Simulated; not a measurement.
Consider the substitution at a C–C bond: `CC(F)CF` + `BNC` → `BN(C)CF` + `CCF`.

Calculated with an electronic-structure code (gas phase, PBE0-D4/def2-TZVP geometries, no zero-point term in ΔE). CCSD(T)/CBS adds triple-zeta CCSD(T) − MP2 to the extrapolated MP2 energy (def2 sets, frozen cores). DFT in def2-TZVPP. B3LYP here is the variant with VWN-RPA as its local correlation; programs differ in this. One conformer a species, not always the lowest.

| level | ΔE (kJ/mol) |
| --- | --- |
| B3LYP | 12.3 |
| HF/def2-QZVPP | 12.2 |

What does CCSD(T)/CBS give? (Best estimate.)

The program gave: +12.1 kJ/mol. The listed levels differ from it by 0.2, 0.1 kJ/mol.

Largest T1 diagnostic among the species: 0.012.

CCSD(T)/CBS has its own doubt, a few kJ/mol and more with outer-core shells, so smaller differences from it don't rank the levels.

Wall times of runs on species here: CCSD(T)/def2-TZVPP single point (4 runs), 9.5 s to 2.5 min each. They ran on 2 to 4 threads of Arm Neoverse V2 (where recorded). Some shared hosts; development build.
